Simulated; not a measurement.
Species: C2H6O2, charge 0, singlet. C2H6O2 (ethane-1,2-diol, SMILES OCCO).
B3LYP-D3(BJ)/def2-TZVP minimum from the program:
```xyz
10

O      1.3802    -0.5074    -0.0051
C      0.6175     0.6806    -0.2313
C     -0.8125     0.2435    -0.4600
O     -1.3443    -0.4232     0.6721
H      2.2377    -0.2714     0.3603
H      0.6634     1.3415     0.6409
H      0.9881     1.2237    -1.1092
H     -1.4409     1.1169    -0.6409
H     -0.8541    -0.3988    -1.3492
H     -0.7106    -1.1116     0.9094
```
Charge 0, spin multiplicity 1.

Total energies in hartree. Radicals and triplets start from unrestricted determinants; spin-orbit coupling is neglected. Cores are frozen in correlated methods. No relativity. For partners of very few electrons the exact lower level stands in for a higher one.

```csv
species,HF/cc-pVTZ,CCSD(T)/cc-pVTZ,HF/cc-pVQZ,CCSD(T)/cc-pVQZ,CCSD(T)/cc-pVDZ,CCSDT(Q)/cc-pVDZ
1: C2H6O2 (SMILES OCCO),-229.02671,-229.91874,-229.04470,-229.99323,-229.66775,-229.67002
2: O (triplet),-74.81176,-74.97396,-74.81729,-74.99357,-74.90995,-74.91013
3: C (triplet),-37.69157,-37.78076,-37.69331,-37.78654,-37.76038,-37.76071
4: H (doublet),-0.49981,-0.49981,-0.49995,-0.49995,-0.49928,-0.49928
```

**Question.** Work out the enthalpy of formation at 298 K (by atomisation, with harmonic B3LYP-D3(BJ) thermal terms and the atoms' measured values of the G2/97 table; no spin-orbit terms) in kcal/mol: take Hartree-Fock from cc-pVQZ, extrapolate the CCSD(T) correlation energy as X^-3 (X = 3, 4), and add CCSDT(Q) - CCSD(T) in cc-pVDZ. The further terms named in the bracket sum to +1.30087 hartree. 1 hartree = 627.51 kcal/mol.

**Answer.** 
Species 1: correlation (64·(-0.94853) - 27·(-0.89203))/37 = -0.98976; step -0.00227; E1 = -229.04470 + (-0.98976) + (-0.00227) = -230.03673
Species 2: correlation (64·(-0.17628) - 27·(-0.16220))/37 = -0.18655; step -0.00018; E2 = -74.81729 + (-0.18655) + (-0.00018) = -75.00402
Species 3: correlation (64·(-0.09323) - 27·(-0.08919))/37 = -0.09618; step -0.00033; E3 = -37.69331 + (-0.09618) + (-0.00033) = -37.78982
Species 4: correlation (64·(0.00000) - 27·(0.00000))/37 = 0.00000; step +0.00000; E4 = -0.49995 + (0.00000) + (+0.00000) = -0.49995
+1·E1 -2·E2 -2·E3 -6·E4 +1.30087 = -0.14848 hartree = -93.2 kcal/mol. Measured: -93.1 kcal/mol, -389.4 kJ/mol (Active Thermochemical Tables 1.112 (ions: stationary electron), as tabulated in the package chemicals); atomic spin-orbit terms, which the calculations lack, would raise the computed values. The composite differs from it by -0.1 kcal/mol; core, relativistic and spin-orbit terms are not in it.
